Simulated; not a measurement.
Consider the formal hydrolysis of a B–Si bond: `C[Si](O)(S)BF` + H₂O → `OBF` + `C[SiH](O)S`.

Calculated with an electronic-structure code (gas phase, PBE0-D4/def2-TZVP geometries, no zero-point term in ΔE). CBS: MP2 limit from def2 TZ/QZ plus the TZ coupled-cluster correction, frozen cores. This one scheme is used for every species. DFT in def2-TZVPP. B3LYP here is the variant with VWN-RPA as its local correlation; programs differ in this. One conformer a species, not always the lowest.

```
             level  ΔE (kJ/mol)
            PBE-D4       -173.3
           ωB97M-V       -191.1
               PBE       -178.1
             B3LYP       -193.1
    MP2/def2-TZVPP       -191.4
CCSD(T)/def2-TZVPP       -186.8
SCS-MP2/def2-QZVPP       -190.3
     MP2/CBS(def2)       -187.2
```

(1) What does CCSD(T)/CBS give? (Estimate.)

Largest T1 diagnostic among the species: 0.013.

Results:

(1) The calculation gave: -182.6 kJ/mol. The listed levels differ from it by 9.3, -8.5, 4.5, -10.5, -8.8, -4.2, -7.7, -4.6 kJ/mol.

From PBE to PBE0 (25 % exact exchange), in def2-TZVPP and without D4, ΔE moves by −5.5 kJ/mol. The D4 term adds +7.5 kJ/mol with B3LYP and +4.4 kJ/mol with PBE0; it sums over pairs of atoms, weighted by their polarisabilities, and B3LYP, whose exchange is more repulsive, gets the larger term. In def2-TZVPP, CCSD(T) changes the Hartree–Fock value by +20.4 kJ/mol (the triples alone add +2.4 kJ/mol) and MP2 changes it by +15.8 kJ/mol.

CCSD(T)/CBS has its own doubt, a few kJ/mol and more with outer-core shells, so smaller differences from it don't rank the levels.

Wall times of runs on species here (3 to 12 atoms): PBE0-D4/def2-TZVPP single point (4 runs), 0.2 to 3.8 s each on 2 threads, plus one NVIDIA H100 GPU for one of the runs; CCSD(T)/def2-QZVPP single point (2 runs), 1.4 to 80 s each on 2 threads. They ran on AMD EPYC 7R13 or Arm Neoverse V2 (where recorded). Some hosts and some GPUs were shared, so the times are rough. The program was a development build.
